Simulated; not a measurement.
Sn47+, 3 electrons, occupied as [He] 2s1.

Calculated with a radial shooting solver on a logarithmic mesh with Libxc functionals: scalar-relativistic Kohn-Sham, PBEsol, spin-polarised, spherical densities, finite nucleus; open shells are filled with parallel spins first (spin-orbit coupling, left out, can overturn this in heavy ions); Fermi nuclear charge, rms radius 4.6519 fm.

Energy parts (eV):
part                       energy
total                  -77825.147
kinetic                 83355.342
electron-nucleus      -162675.773
Hartree                  2467.038
exchange-correlation     -971.754

Orbitals (lengths in bohr, moments of r in powers of bohr; <r^-3> diverges for s and p1/2; r(90%) holds 90 % of the orbital's charge):
orbital,occ.,eigenvalue (eV),r(90%),<r^4>,<r^-3>,<1/r>
1s up,1,-33709.43,0.0519,3.305e-06,-,53.27
1s down,1,-33694.41,0.0519,3.300e-06,-,53.27
2s up,1,-8235.977,0.180,0.0004348,-,13.03

The highest occupied level is 2s up at -8236.0 eV. Spin moment in Bohr magnetons: 1. The spin density at the nucleus is 11381 e/bohr^3 (1s 23, 2s 11358).

The calculation behind this took 0.05 s on one thread (processor not recorded).
